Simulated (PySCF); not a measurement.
**C4H3NO3: calculation and literature**

Molfile (atoms numbered from 1):
```
C4H3NO3
     RDKit          3D

 11 11  0  0  0  0  0  0  0  0999 V2000
    2.4669   -0.8201   -1.1084 O   0  0  0  0  0  0  0  0  0  0  0  0
    1.9921    0.0109   -0.3662 N   0  0  0  0  0  0  0  0  0  0  0  0
    2.6001    0.8944    0.2068 O   0  0  0  0  0  0  0  0  0  0  0  0
    0.5878   -0.0309   -0.1277 C   0  0  0  0  0  0  0  0  0  0  0  0
   -0.2000    0.7676    0.6365 C   0  0  0  0  0  0  0  0  0  0  0  0
   -1.5099    0.2489    0.4767 C   0  0  0  0  0  0  0  0  0  0  0  0
   -1.3957   -0.8117   -0.3668 C   0  0  0  0  0  0  0  0  0  0  0  0
   -0.1164   -0.9910   -0.7428 O   0  0  0  0  0  0  0  0  0  0  0  0
    0.1311    1.6060    1.2257 H   0  0  0  0  0  0  0  0  0  0  0  0
   -2.4182    0.6135    0.9282 H   0  0  0  0  0  0  0  0  0  0  0  0
   -2.1068   -1.5096   -0.7765 H   0  0  0  0  0  0  0  0  0  0  0  0
  1  2  2  0
  2  3  1  0
  2  4  1  0
  4  5  2  0
  5  6  1  0
  6  7  2  0
  7  8  1  0
  8  4  1  0
  5  9  1  0
  6 10  1  0
  7 11  1  0
M  CHG  2   2   1   3  -1
M  END
```

Published estimates (parent shift plus substituent increments) and measurements: δ ¹H H11 7.89; H9 7.51; H10 6.85 ppm (estimated from measurements, as parent shift plus tabulated substituent increment; solution, not stated per compound (mostly CDCl3 or CCl4); Pretsch, Buehlmann, Badertscher, Structure Determination of Organic Compounds, 4th ed. (2009)).

[PySCF: geometry: PBE0-D3(BJ)/def2-TZVP; GIAO B97-2/pcSseg-2 shieldings; a single conformation; rapidly exchanging positions averaged; non-relativistic; gas phase]

(1) How close does the calculation come?

(2) How far are the unscaled ¹H shifts from the references?

Answers

(1) 
Reference values: estimated from measurements, as parent shift plus tabulated substituent increment (solution, not stated per compound (mostly CDCl3 or CCl4); Pretsch, Buehlmann, Badertscher, Structure Determination of Organic Compounds, 4th ed. (2009)).
| atoms | quantity | reference | computed | computed, scaled |
| --- | --- | --- | --- | --- |
| H11 | δ ¹H | 7.89 | 7.52 | 7.20 |
| H9 | δ ¹H | 7.51 | 7.50 | 7.18 |
| H10 | δ ¹H | 6.85 | 6.74 | 6.46 |

Computed shifts are σ(ref) − σ with the named reference compound (TMS for H and C) calculated as an isolated molecule at the same level. The measured values may be among those fitted. Scaled to experiment by linear calibration (H and C: mostly CDCl3 data, vs TMS): ¹H: δ = 29.81 − 0.938σ (rms 0.14 ppm, 293 shifts, 0.16 ppm with the 4 outliers that the fit left out). A few per cent of atoms miss by over 2 rms, more outside the fitted compound classes.

(2) Mean signed difference -0.16 ppm, mean absolute 0.16 ppm over 3 comparisons; the largest is -0.37 ppm at H11 (hydrogen on an aromatic CH next to the ring oxygen).

The B97-2/pcSseg-2 NMR shielding run behind this (11 atoms in its input) took 46 s on one thread of Arm Neoverse V1, with a peak memory of 1.4 GiB. The host was shared with other jobs.
